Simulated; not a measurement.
Reaction (adduct formation): `[CH3][GaH][CH3]` + NH₃ → `[CH3][GaH-]([CH3])[NH3+]`

Computed with an electronic-structure code on PBE0-D4/def2-TZVP structures; ΔE is electronic, products minus reactants. CCSD(T)/CBS adds triple-zeta CCSD(T) − MP2 to the extrapolated MP2 energy (def2 sets, frozen cores). This one scheme is used for every species. DFT in def2-TZVPP. B3LYP here is the variant with VWN-RPA as its local correlation; programs differ in this. HSE06 is defined as in plane-wave codes. For Ga outer-core shells are correlated without core-valence functions, which leaves a few kJ/mol of doubt a bond. Scalar relativity is left out up to krypton. One conformer a species, not always the lowest.

```tsv
level	ΔE (kcal/mol)	difference from CCSD(T)/CBS
LDA (SPW92)	-25.7	-5.3
PBE-D4	-20.1	0.3
revPBE-D4	-19.5	0.9
BLYP-D4	-18.5	1.9
r2SCAN-D4	-21.6	-1.2
B97M-V	-20.2	0.2
PBE0-D4	-20.9	-0.5
B3LYP-D4	-19.5	0.9
r2SCANh-D4	-21.7	-1.3
r2SCAN0-D4	-22.0	-1.6
HSE06-D4	-20.8	-0.4
BHLYP-D4	-20.8	-0.4
CAM-B3LYP-D4	-20.5	-0.1
ωB97X-V	-20.6	-0.2
ωB97M-V	-20.5	-0.1
B2PLYP	-18.7	1.7
PBE	-17.9	2.5
revPBE	-14.3	6.1
BLYP	-14.1	6.3
PBE0	-19.1	1.3
B3LYP	-16.2	4.2
r2SCANh	-21.1	-0.7
r2SCAN0	-21.2	-0.8
HSE06	-19.1	1.3
BHLYP	-18.1	2.3
CAM-B3LYP	-18.6	1.8
LC-ωPBE	-19.4	1.0
HF/def2-SVP	-19.4	1.0
MP2/def2-SVP	-25.4	-5.0
CCSD/def2-SVP	-24.3	-3.9
CCSD(T)/def2-SVP	-25.0	-4.6
HF/def2-TZVPP	-15.8	4.6
SCS-MP2/def2-TZVPP	-20.7	-0.3
CCSD/def2-TZVPP	-21.1	-0.7
CCSD(T)/def2-TZVPP	-21.9	-1.5
MP2/def2-QZVPP	-21.0	-0.6
SCS-MP2/def2-QZVPP	-19.6	0.8
HF/CBS(def2)	-15.1	5.3
MP2/CBS(def2)	-20.6	-0.2
CCSD/CBS(def2)	-19.6	0.8
CCSD(T)/CBS	-20.4	0
```

Largest T1 diagnostic among the species: 0.011.

At CCSD(T), def2-SVP lies −4.6 kcal/mol from the extrapolated value and def2-TZVPP −1.5 kcal/mol. From BLYP to BHLYP (50 % exact exchange), in def2-TZVPP and without D4, ΔE moves by −4.0 kcal/mol. Leaving LDA and LC-ωPBE aside and taking each functional with its dispersion term where it has one, the values spread over 3.5 kcal/mol, from r2SCAN0-D4 to BLYP-D4. LDA lies −7.7 kcal/mol from PBE without D4.

CCSD(T)/CBS has its own doubt, a few kJ/mol and more with outer-core shells, so smaller differences from it don't rank the levels.

Wall times of runs on species here (4 to 14 atoms): revPBE-D4/def2-TZVPP single point (3 runs), 0.56 to 2.4 s each on 2 to 4 threads; BHLYP-D4/def2-TZVPP single point (3 runs), 0.97 to 3.9 s each on 2 to 4 threads; r2SCANh-D4/def2-TZVPP single point (3 runs), 1.2 to 6.5 s each on 2 to 4 threads; CCSD(T)/def2-SVP single point (3 runs), 0.51 to 12 s each on 2 to 4 threads; CCSD(T)/def2-QZVPP single point, 10 s on 2 threads; PBE0-D4/def2-TZVP vibrational analysis (3 runs), 7.5 s to 3.5 min each on 2 to 4 threads. They ran on AMD EPYC 7R13 or Arm Neoverse V1 (where recorded). Some hosts were shared, and the program was a development build.
